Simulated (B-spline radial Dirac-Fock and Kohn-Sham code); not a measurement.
## Binding energies of Ra⁶⁺

System: radium as Ra⁶⁺, [Xe] 4f14 5d10 6s2 6p2; nuclear rms radius 5.7211 fm (A = 226).

The run's input, task.json:

```json
{"items": [{
  "Z": 88,
  "q": 6,
  "cfg": [[1, 0, 2], [2, 0, 2], [2, 1, 6], [3, 0, 2], [3, 1, 6], [3, 2, 10], [4, 0, 2], [4, 1, 6], [4, 2, 10], [4, 3, 14], [5, 0, 2], [5, 1, 6], [5, 2, 10], [6, 0, 2], [6, 1, 2]],
  "A": 226,
  "rrms": 5.7211,
  "do": ["binding"]
}]}
```

Run with: `python xray_run.py task.json out`

Method: Dirac-Fock energy differences between relaxed states, corrected for Breit and QED terms. Computed with a radial finite-basis atomic code. Electron correlation is not included. Energies are counted from the vacuum level.

All terms are in eV, carry their sign (relaxation lowers the binding energy) and add up to the binding energy; ⟨r⟩ is the mean radius of the orbital in the initial state.

```
subshell  −ε (Koopmans)  relaxation    Gaunt  retardation  self-energy  vacuum polarisation  binding energy  ⟨r⟩ (bohr)
      1s       104714.6      -97.79  -454.68        43.51      -285.69                66.97        103987.0       0.015
      2s        19458.3      -57.46   -53.85         4.09       -45.30                10.16         19315.9       0.060
   2p1/2        18708.6      -62.97   -91.41         9.05        -3.00                 0.99         18561.3       0.049
   2p3/2        15629.3      -57.70   -59.21        13.74        -4.02                -0.32         15521.7       0.059
      3s         4955.2      -31.09   -10.33         0.75       -10.60                 2.35          4906.3       0.157
   3p1/2         4616.4      -32.57   -17.77         1.46        -0.95                 0.25          4566.8       0.148
   3p3/2         3907.6      -29.68   -11.05         2.72        -1.03                -0.10          3868.5       0.165
   3d3/2         3367.0      -33.20    -7.87         0.75         0.72                -0.11          3327.3       0.143
   3d5/2         3221.2      -32.22    -5.45         0.82         0.34                -0.10          3184.6       0.148
      4s         1308.6      -12.54    -2.24         0.16        -2.75                 0.61          1291.8       0.343
   4p1/2         1157.0      -12.65    -3.98         0.32        -0.18                 0.06          1140.6       0.343
   4p3/2          974.2      -11.12    -2.21         0.63        -0.20                -0.03           961.3       0.377
   4d3/2          730.0      -11.26    -1.17         0.09         0.22                -0.04           717.8       0.377
   4d5/2          695.7      -10.80    -0.61         0.11         0.13                -0.03           684.5       0.387
   4f5/2          374.5      -11.33     0.20        -0.09         0.19                -0.03           363.4       0.384
   4f7/2          366.1      -11.09     0.44        -0.09         0.15                -0.03           355.5       0.389
      5s          336.7       -3.32    -0.42         0.02        -0.62                 0.14           332.5       0.737
   5p1/2          277.8       -3.14    -0.75         0.05        -0.01                 0.01           274.0       0.773
   5p3/2          237.7       -2.57    -0.36         0.12        -0.02                -0.01           234.8       0.849
   5d3/2          148.7       -2.07    -0.08         0.00         0.06                -0.01           146.6       0.965
   5d5/2          142.8       -1.92     0.01         0.00         0.05                -0.01           140.9       0.994
      6s          100.2       -0.41    -0.08         0.00        -0.13                 0.03           99.64       1.596
      6p          78.86       -0.26    -0.09         0.02         0.00                 0.00           78.53       1.898
```

For the deepest level, K (1s), the Breit terms make up -0.395 % of the binding energy, QED -0.210 % and orbital relaxation -0.094 %.

Spin-orbit splittings: 2p 3039.5 eV, 3p 698.4 eV, 3d 142.7 eV, 4p 179.3 eV, 4d 33.29 eV, 4f 7.96 eV, 5p 39.15 eV, 5d 5.64 eV.

Going to the tabulated ground configuration of the next ion removes an electron from P2,3 (6p), computed at 78.53 eV. NIST lists 82 ± 2 eV as the ionisation energy of this species (theoretical), +3.47 eV from the computed value. Where a p, d or f shell is open in either ion the computed value averages over both j values and all terms, while the table refers to the lowest levels; that difference holds spin-orbit splitting (largest in heavy or highly charged ions), term energies where several electrons share open shells, and correlation, and it can reach 10 % or more.
